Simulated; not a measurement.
A geometry optimisation was started from the structure below. PbH4, start shape: trigonal monopyramidal.

```xyz
5

Pb     0.0000     0.0000    -0.3414
H      0.0000     0.0000     1.3657
H      1.7071     0.0000    -0.3414
H     -0.8536     1.4784    -0.3414
H     -0.8536    -1.4784    -0.3414
```
Charge 0, spin multiplicity 1.

Calculation: frozen-core CCSD(T)/def2-TZVP with def2 ECPs, restricted as run.

After 6 energy evaluations the energy has fallen by 71.6 kJ/mol and the intended bonds are there, in a shape that is tetrahedral. The end point (Td): minimum.

Final distances Pb1–H2 1.748 Å, Pb1–H3 1.748 Å, Pb1–H4 1.748 Å, Pb1–H5 1.748 Å; angles at Pb1 109, 109, 109, 109, 109, 109°.

Frozen orbitals beyond the core potentials: 4. Spin–orbit coupling is left out, which matters for heavy atoms. Bonds are judged by distance (1.2 times the sum of covalent radii, 1.32 for bridging hydrogen, 1.5 where pieces are held stiffly; atoms across a flat four-ring of two O, N, S or halogen bridges, and doubly bridged s-block atoms, are not joined).
